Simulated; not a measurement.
Reactions of CH5FOSi2, SMILES `O=C[SiH2][SiH2]F`.

Isolated molecules relaxed with PBE0-D4/def2-TZVP; ΔE leaves out vibrations. CCSD(T)/CBS is the MP2 limit (def2-TZVPP, def2-QZVPP) plus CCSD(T) − MP2 in def2-TZVPP, frozen cores. This one scheme is used for every species. DFT in def2-TZVPP. def2 core potentials past Kr. For Ga, In outer-core shells are correlated without core-valence functions, which leaves a few kJ/mol of doubt a bond. Scalar relativity is left out up to krypton. Each species was taken in one conformer, which may not be the lowest.

| reaction | ωB97M-V (kJ/mol) | CCSD(T)/CBS(def2) (kJ/mol) |
| --- | --- | --- |
| `O=C[SiH2][SiH2]F` + NH₃ → `N[SiH2]C=O` + `F[SiH3]` | -60 | -55 |
| `O=C[SiH2][SiH2]F` + `OC[SiH2]S` → `O=COC[SiH2]S` + `F[SiH2][SiH3]` | -66 | -62 |
| `O=C[SiH2][SiH2]F` + `CB(F)F` → `O=CCB(F)F` + `F[SiH2][SiH3]` | -3 | -2 |
| `O=C[SiH2][SiH2]F` + `[NH2][GaH2]` → `[NH2][GaH][SiH2]C=O` + `F[SiH3]` | -26 | -30 |
| `O=C[SiH2][SiH2]F` + `[CH3][InH2]` → `O=C[SiH2][CH2][InH2]` + `F[SiH3]` | -24 | -26 |

Largest T1 diagnostic: 0.016, for `[NH2][GaH][SiH2]C=O`.

Wall times of runs on species here: PBE0-D4/def2-TZVP vibrational analysis (8 runs), 7.5 s to 1.9 min each. They ran on 2 to 4 threads of various AMD EPYC and Arm Neoverse processors (where recorded). Some shared hosts; development build.
